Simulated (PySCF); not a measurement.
[Tb(Cp)]2+ at several levels of theory

Computed with PySCF 2.14.0 (density fitting, no spin-orbit coupling) at the geometry relaxed with PBE0:

```xyz
11
[Tb(Cp)]2+ (singlet in the valence; each metal's 4f electrons, 8 of them, lie in its core potential, out of spins and levels)
Tb    0.0000    0.0000   -0.5965
C     1.2105    0.0000    1.6116
C     0.3741    1.1513    1.6116
C    -0.9793    0.7115    1.6116
C    -0.9793   -0.7115    1.6116
C     0.3741   -1.1513    1.6116
H     2.3051    0.0000    1.6568
H     0.7123    2.1923    1.6568
H    -1.8649    1.3549    1.6568
H    -1.8649   -1.3549    1.6568
H     0.7123   -2.1923    1.6568
```

```tsv
level	basis	state	HOMO (eV)	gap (eV)	charge on Tb1 (e)	population of f-type functions on Tb1 (polarisation alone where 4f lies in the core)	dipole about the centre of mass (D)	largest force component (eV/Å)
PBE0	Tb lcecp-1-SVP with ECP54, C def2-SVP, H def2-SVP	singlet	-17.14	4.89	1.51	0.03	2.74	0.00
BP86	the same	singlet	-16.27	3.02	1.42	0.03	2.31	0.39
M06-L	the same	singlet	-16.25	3.50	1.59	0.03	2.93	0.22
```

In the lcecp rows the 4f levels are missing from HOMO and gap, and the state counts the valence alone.

Charges are Mulliken's, which hang on the basis. The relaxation used the grid (50, 194), these runs (75, 302) or, all-electron (x2c bases, spin-free X2C Hamiltonian), (99, 590).

What does PBE0 with Tb lcecp-1-TZVP with ECP54, C def2-TZVP, H def2-TZVP give here?

state singlet, HOMO (eV) -16.98, gap (eV) 4.88, charge on Tb1 (e) 1.74, population of f-type functions on Tb1 (polarisation alone where 4f lies in the core) 0.03, dipole about the centre of mass (D) 2.60, largest force component (eV/Å) 0.35. Time: 26 s on 2 threads of Arm Neoverse V2 (shared host), from free ions and atoms.

In the first row's basis the gap widens with exact exchange: 3.0 to 3.5 eV for BP86, M06-L (none); 4.9 eV for PBE0 (a fixed share).

An lcecp potential fixes the number of 4f electrons, so in runs with it no electron can move into or out of that shell.
